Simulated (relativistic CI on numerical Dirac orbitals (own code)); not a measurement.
**Inner-shell lines of Bk68+**

Calculated at this level of theory: Dirac-Coulomb-Breit CI, separate exchange-only KLI orbitals for each configuration, a model potential for QED, valence Slater integrals scaled by 0.9 (own radial code, finite nucleus).

CI space (outside the closed core [Ne] 3s2 3d10): 3p⁶4s, 3p⁵4s², 3p⁵4s4d, 3p⁵4s5s, 3p⁵4p5s, 3p⁶4p, 3p⁵4p4d. Levels of other configurations are missing.

The table holds the strongest lines. The upper levels have an inner-shell vacancy. Auger decay, open to those above the ionisation limit, is not computed, and radiative decays to configurations outside the model are missing too. Absolute energies can be off by a few tenths of a per cent, and at this charge the scaling can make term splittings too narrow, so close lines can change order. LS names give the leading component, which can be well under half, for lower levels too. Brackets number the levels in order of energy.

```
  λ (Å)                Upper             Lower   A (s⁻¹)  gA (s⁻¹)
3.25644    3p⁵4s² ²P°3/2 [4]   3p⁶4s ²S1/2 [1]  7.35e+13  2.94e+14
2.63641   3p⁵4p4d ²D5/2 [50]  3p⁶4p ²P°3/2 [3]  1.70e+14  1.02e+15
2.63274   3p⁵4p4d ²P3/2 [52]  3p⁶4p ²P°3/2 [3]  1.38e+14  5.54e+14
 2.6321   3p⁵4p4d ²P1/2 [30]  3p⁶4p ²P°1/2 [2]  4.42e+14  8.83e+14
2.63198  3p⁵4s4d ²P°3/2 [14]   3p⁶4s ²S1/2 [1]  4.26e+14  1.71e+15
2.63102   3p⁵4p4d ²D3/2 [32]  3p⁶4p ²P°1/2 [2]  4.28e+14  1.71e+15
2.63096   3p⁵4p4d ²D5/2 [54]  3p⁶4p ²P°3/2 [3]  2.45e+14  1.47e+15
2.63073   3p⁵4p4d ²P1/2 [55]  3p⁶4p ²P°3/2 [3]  2.69e+14  5.37e+14
2.62877  3p⁵4s4d ²P°1/2 [16]   3p⁶4s ²S1/2 [1]  4.27e+14  8.53e+14
2.62507   3p⁵4p4d ²P3/2 [57]  3p⁶4p ²P°3/2 [3]  2.82e+14  1.13e+15
2.62272   3p⁵4p4d ²S1/2 [59]  3p⁶4p ²P°3/2 [3]  1.79e+14  3.57e+14
2.12154   3p⁵4p4d ²D3/2 [76]  3p⁶4p ²P°1/2 [2]  1.67e+14  6.69e+14
2.11972   3p⁵4p4d ⁴D3/2 [88]  3p⁶4p ²P°3/2 [3]  7.41e+13  2.96e+14
2.11961  3p⁵4s4d ⁴D°1/2 [64]   3p⁶4s ²S1/2 [1]  1.77e+14  3.54e+14
2.11797  3p⁵4s4d ²P°3/2 [66]   3p⁶4s ²S1/2 [1]  1.74e+14  6.97e+14
2.11733   3p⁵4p4d ⁴D3/2 [91]  3p⁶4p ²P°3/2 [3]  1.02e+14  4.08e+14
 2.1169   3p⁵4p4d ²D5/2 [92]  3p⁶4p ²P°3/2 [3]  1.68e+14  1.01e+15
2.11677   3p⁵4p4d ⁴P1/2 [93]  3p⁶4p ²P°3/2 [3]  1.75e+14  3.51e+14
2.11613   3p⁵4p4d ²P1/2 [77]  3p⁶4p ²P°1/2 [2]  1.78e+14  3.56e+14
2.08379  3p⁵4p5s ²D5/2 [103]  3p⁶4p ²P°3/2 [3]  3.36e+13  2.02e+14
```

Run time: the calculation behind this took 0.48 s of wall time on one thread (processor not recorded).
